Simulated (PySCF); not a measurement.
Ce(OCH3)3: from a saddle point downhill

PySCF 2.14.0, RKS PBE0, Ce lcecp-1-SVP with ECP47, O def2-SVP, C def2-SVP, H def2-SVP; non-relativistic Hamiltonian with scalar-relativistic core potentials where named; density fitting; no spin-orbit coupling. Relaxed within the symmetry of its start, the geometry (C3h) is

```xyz
16

Ce    0.0000    0.0000    0.0000
O     2.1635    0.0034    0.0000
C     3.5426   -0.0014    0.0000
H     3.9612    0.5139   -0.8881
H     3.9612    0.5139    0.8881
H     3.9608   -1.0285    0.0000
O    -1.0847    1.8720    0.0000
C    -1.7701    3.0687    0.0000
H    -2.4256    3.1735   -0.8881
H    -2.4256    3.1735    0.8881
H    -1.0897    3.9444    0.0000
O    -1.0788   -1.8754    0.0000
C    -1.7725   -3.0673    0.0000
H    -1.5355   -3.6874   -0.8881
H    -1.5355   -3.6874    0.8881
H    -2.8711   -2.9159    0.0000
```

and its lowest harmonic modes are -50, -50, -50, -27, 46, 46 cm⁻¹ (negative: unstable). It was moved along the lowest mode and relaxed again.

Task: Where does it end, and how much lower?

Result: In C1, 0.000 eV lower, after 3 steps:
```xyz
16

Ce    0.0007    0.0000   -0.0011
O     2.1645    0.0046    0.0037
C     3.5436   -0.0008   -0.0006
H     3.9620    0.7094   -0.7424
H     3.9634    0.2895    0.9838
H     3.9602   -0.9998   -0.2419
O    -1.0846    1.8715   -0.0073
C    -1.7708    3.0678   -0.0084
H    -2.3533    3.2129   -0.9407
H    -2.4958    3.1338    0.8280
H    -1.0946    3.9417    0.0844
O    -1.0763   -1.8764    0.0023
C    -1.7727   -3.0667    0.0093
H    -1.6592   -3.6207   -0.9445
H    -1.4260   -3.7487    0.8119
H    -2.8609   -2.9179    0.1634
```

Task: How do the contacts change?

Result: 
```csv
contact,saddle (Å),end (Å)
Ce1–O2 (OCH3),2.164,2.164
Ce1–O7 (OCH3),2.164,2.163
Ce1–O12 (OCH3),2.164,2.164
```


No frequency check is given for the end, and other unstable modes may remain.

An lcecp potential fixes the number of 4f electrons, so in runs with it no electron can move into or out of that shell.

State: singlet in the valence, with the 4f electrons in the core potential.

Time and hardware: 3 timed runs behind this (inputs of 16 atoms) needed 50 s to 4.8 min of wall time each, on 4 threads of AMD EPYC 7R43 (Zen 3). The hosts were shared with other jobs, which can slow a run.
